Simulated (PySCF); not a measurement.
**Highest orbital energy against ionisation energy along group 16**

Calculated with PySCF 2.14, no spin-orbit coupling. Each cell gives −ε(HOMO) / ΔSCF in eV; NIST values include spin-orbit coupling, (s) semi-empirical, (t) theoretical.

```
                           species              UHF              LDA              PBE             PBE0           r2SCAN  NIST (lowest levels)
 O²⁺ (x2c-QZVPPall, spin-free X2C)  55.794 / 54.609  44.983 / 55.420  45.060 / 55.270  47.897 / 55.305  46.126 / 55.602            54.936 (s)
 S²⁺ (x2c-QZVPPall, spin-free X2C)  34.721 / 34.151  28.852 / 34.868  28.941 / 34.823  30.569 / 34.865  29.474 / 35.014      34.86 ± 0.04 (s)
Se²⁺ (x2c-QZVPPall, spin-free X2C)  31.454 / 30.998  26.322 / 31.756  26.284 / 31.566  27.771 / 31.629  26.809 / 31.830        31.697 ± 0.019
Te²⁺ (x2c-QZVPPall, spin-free X2C)  27.348 / 26.963  23.080 / 27.734  22.987 / 27.502  24.271 / 27.569  23.413 / 27.685          27.84 ± 0.04
Po²⁺ (x2c-QZVPPall, spin-free X2C)  25.990 / 25.629  21.972 / 26.397  21.841 / 26.136  23.071 / 26.206  22.248 / 26.289        27.3 ± 0.7 (s)
```

Problem. How far is −ε(HOMO) from ΔSCF on average for each method, and why?

Solution. UHF 0.59 eV; LDA -6.19 eV; PBE -6.04 eV; PBE0 -4.40 eV; r2SCAN -5.67 eV. Hartree-Fock orbital energies lack relaxation and so exceed the ΔSCF value; semilocal functionals have convex E(N) from self-interaction, so their HOMO lies far too high; exact exchange moves hybrids part of the way back.
